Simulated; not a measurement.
Values are calculated unless marked as measured or tabulated.
Hs+, 107 electrons, occupied as [Rn] 5f14 6d5 7s2.

Level of theory: scalar-relativistic Kohn-Sham, LDA (Slater exchange, Perdew-Wang correlation), spin-polarised, spherical densities, finite nucleus; open shells are filled with parallel spins first (spin-orbit coupling, left out, can overturn this in heavy ions); Fermi nuclear charge, rms radius 5.97 fm (estimated from 0.836 A^(1/3) + 0.57 fm) (a radial shooting solver on a logarithmic mesh with Libxc functionals).

Energy parts (Ry):
total: -85009.7070
kinetic: 109129.8514
electron-nucleus: -223500.4027
Hartree: 30593.5858
exchange-correlation: -1232.7415

Orbitals (lengths in bohr, moments of r in powers of bohr; r(max) is where P^2 peaks):
| orbital | occ. | eigenvalue (Ry) | r(max) |
|---|---|---|---|
| 1s up | 1 | -12789.49 | 0.005810 |
| 1s down | 1 | -12789.49 | 0.005810 |
| 2s up | 1 | -2557.928 | 0.03685 |
| 2s down | 1 | -2557.919 | 0.03685 |
| 2p up | 3 | -1972.170 | 0.03348 |
| 2p down | 3 | -1972.161 | 0.03348 |
| 3s up | 1 | -678.6002 | 0.1060 |
| 3s down | 1 | -678.5956 | 0.1060 |
| 3p up | 3 | -521.4063 | 0.1133 |
| 3p down | 3 | -521.4016 | 0.1133 |
| 3d up | 5 | -418.1444 | 0.09359 |
| 3d down | 5 | -418.1372 | 0.09359 |
| 4s up | 1 | -189.8106 | 0.2349 |
| 4s down | 1 | -189.8022 | 0.2349 |
| 4p up | 3 | -138.8489 | 0.2599 |
| 4p down | 3 | -138.8407 | 0.2599 |
| 4d up | 5 | -99.54108 | 0.2625 |
| 4d down | 5 | -99.53170 | 0.2625 |
| 4f up | 7 | -61.89323 | 0.2218 |
| 4f down | 7 | -61.88440 | 0.2218 |
| 5s up | 1 | -47.62446 | 0.4704 |
| 5s down | 1 | -47.60626 | 0.4704 |
| 5p up | 3 | -30.80459 | 0.5345 |
| 5p down | 3 | -30.78727 | 0.5345 |
| 5d up | 5 | -16.76018 | 0.5903 |
| 5d down | 5 | -16.74051 | 0.5904 |
| 6s up | 1 | -8.47739 | 0.9534 |
| 6s down | 1 | -8.38969 | 0.9510 |
| 6p up | 3 | -4.26604 | 1.162 |
| 6p down | 3 | -4.11323 | 1.155 |
| 5f up | 7 | -3.90509 | 0.6703 |
| 5f down | 7 | -3.86096 | 0.6697 |
| 7s up | 1 | -1.22989 | 2.261 |
| 6d up | 5 | -1.12960 | 1.575 |
| 7s down | 1 | -1.08088 | 2.307 |
| 6d down | 0 | -0.94140 | 1.567 |

The highest occupied level is 7s down at -14.706 eV. Summed over all electrons, <r^2> = 71.34 bohr^2, which gives a Langevin (diamagnetic) susceptibility term of -56.5 x 10^-6 cm^3/mol. The electron density at the nucleus is 2.807e+07 e/bohr^3 (large components only). The spin density at the nucleus is -3.1 e/bohr^3 (1s -1.1, 2s -7.4, 3s 2.2, 4s 2.9, 5s -0.2, 6s -131.6, 7s 132.2).

Run time: the run behind this needed 0.7 s of wall time on one thread (processor not recorded).
